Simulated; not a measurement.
The numbers below are computed, except where a source is named.
Species: the fermium ion Fm2+. Configuration: [Rn] 5f12. Code: a radial shooting solver on a logarithmic mesh with Libxc functionals. Model: scalar-relativistic Kohn-Sham, PBE, spin-unpolarised, spherical densities, finite nucleus; Fermi nuclear charge, rms radius 5.89 fm (estimated from 0.836 A^(1/3) + 0.57 fm).

Unscreened Slater integrals over Kohn-Sham orbitals (hartree). Empty in this configuration: 7s.

| integral | value |
|---|---|
| F0(5f,5f) | 0.82756 |
| F2(5f,5f) | 0.40483 |
| F4(5f,5f) | 0.26280 |
| F6(5f,5f) | 0.19248 |
| F0(5f,6p) | 0.64220 |
| F2(5f,6p) | 0.27634 |
| G2(5f,6p) | 0.17925 |
| G4(5f,6p) | 0.13155 |
| F0(5f,6s) | 0.75618 |
| G3(5f,6s) | 0.23194 |
| F0(5f,5d) | 0.97083 |
| F2(5f,5d) | 0.46072 |
| F4(5f,5d) | 0.29780 |
| G1(5f,5d) | 0.55146 |
| G3(5f,5d) | 0.34104 |
| G5(5f,5d) | 0.24358 |
| F0(5f,7s) | 0.35209 |
| G3(5f,7s) | 0.021167 |
| F0(6p,6p) | 0.56456 |
| F2(6p,6p) | 0.30772 |
| F0(6p,6s) | 0.62420 |
| G1(6p,6s) | 0.37703 |
| F0(6p,5d) | 0.69464 |
| F2(6p,5d) | 0.22128 |
| G1(6p,5d) | 0.061175 |
| G3(6p,5d) | 0.058691 |
| F0(6p,7s) | 0.33896 |
| G1(6p,7s) | 0.039263 |
| F0(6s,6s) | 0.71770 |
| F0(6s,5d) | 0.84758 |
| G2(6s,5d) | 0.14396 |
| F0(6s,7s) | 0.34833 |
| G0(6s,7s) | 0.014439 |
| F0(5d,5d) | 1.2085 |
| F2(5d,5d) | 0.63848 |
| F4(5d,5d) | 0.43576 |
| F0(5d,7s) | 0.36190 |
| G2(5d,7s) | 0.012314 |
| F0(7s,7s) | 0.27978 |

Derived for the open shells (J is the average intra-shell exchange parameter used in DFT+U). 5f: F4/F2 = 0.649, F6/F2 = 0.475, J = (286 F2 + 195 F4 + 250 F6)/6435 = 0.03343 hartree.

Run time: the run behind this needed 0.2 s (wall time) on one thread (processor not recorded).
